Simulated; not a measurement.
Values are calculated unless marked as measured or tabulated.
Species: Sn I. Configuration: [Kr] 4d10 5p2 6p2 (not the ground configuration). Level of theory: scalar-relativistic Kohn-Sham, BLYP, spin-polarised, spherical densities, point nucleus; open shells are filled with parallel spins first (spin-orbit coupling, left out, can overturn this in heavy ions) (a radial shooting solver on a logarithmic mesh with Libxc functionals).

Unscreened Slater integrals over Kohn-Sham orbitals (cm^-1). They are taken over the spin-up orbitals. Empty in this configuration: 5s.

| integral | value |
|---|---|
| F0(6p,6p) | 27534 |
| F2(6p,6p) | 15329 |
| F0(6p,5p) | 34509 |
| F2(6p,5p) | 8262.1 |
| G0(6p,5p) | 1665.4 |
| G2(6p,5p) | 2247.2 |
| F0(6p,4d) | 36480 |
| F2(6p,4d) | 3441.5 |
| G1(6p,4d) | 930.22 |
| G3(6p,4d) | 877.13 |
| F0(6p,4p) | 36714 |
| F2(6p,4p) | 2713.1 |
| G0(6p,4p) | 466.21 |
| G2(6p,4p) | 610.11 |
| F0(6p,5s) | 35102 |
| G1(6p,5s) | 2849.6 |
| F0(5p,5p) | 74958 |
| F2(5p,5p) | 40586 |
| F0(5p,4d) | 93602 |
| F2(5p,4d) | 26013 |
| G1(5p,4d) | 9348.4 |
| G3(5p,4d) | 8212.5 |
| F0(5p,4p) | 95524 |
| F2(5p,4p) | 20885 |
| G0(5p,4p) | 4055.7 |
| G2(5p,4p) | 5157.3 |
| F0(5p,5s) | 81227 |
| G1(5p,5s) | 53512 |
| F0(4d,4d) | 182260 |
| F2(4d,4d) | 91254 |
| F4(4d,4d) | 59993 |
| F0(4d,4p) | 199740 |
| F2(4d,4p) | 99926 |
| G1(4d,4p) | 126700 |
| G3(4d,4p) | 77861 |
| F0(4d,5s) | 109500 |
| G2(4d,5s) | 15652 |
| F0(4p,4p) | 223040 |
| F2(4p,4p) | 116900 |
| F0(4p,5s) | 112460 |
| G1(4p,5s) | 7543.4 |
| F0(5s,5s) | 89962 |

Derived for the open shells (J is the average intra-shell exchange parameter used in DFT+U). 5p: J = F2/5 = 8117 cm^-1. 6p: J = F2/5 = 3066 cm^-1.

Time and hardware: the calculation behind this took 0.29 s (wall time) on one thread (processor not recorded).
